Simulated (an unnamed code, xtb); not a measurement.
One start relaxed at several levels (xtb for GFN2-xTB, else the unnamed code in def2-TZVP with def2 ECPs; the unnamed code runs restricted): InBr3 (intended: SMILES [Br][In]([Br])[Br]), all coordinates scaled by 1.25.

```xyz
4

In    -0.0001     0.0005     0.0001
Br     1.8489    -2.2955     1.0071
Br    -3.0725    -0.4576    -0.2181
Br     1.2237     2.7526    -0.7892
```
Charge 0, spin multiplicity 1.

Bonds are judged by distance (1.2 times the sum of covalent radii, 1.32 for bridging hydrogen, 1.5 where pieces are held stiffly; atoms across a flat four-ring of two O, N, S or halogen bridges, and doubly bridged s-block atoms, are not joined).

```csv
level,first stationary point,lowering from it (kcal/mol),final structure,point group,Br–In bonds (Å),lowest mode (cm⁻¹),"rough cost (core-s, shared machine)"
GFN2-xTB,minimum,0.0,same bonds,D3h,2.492,52,-
PBE0-D3(BJ),not tested (no Hessian),0.0,same bonds,D3h,2.437,-,600
```
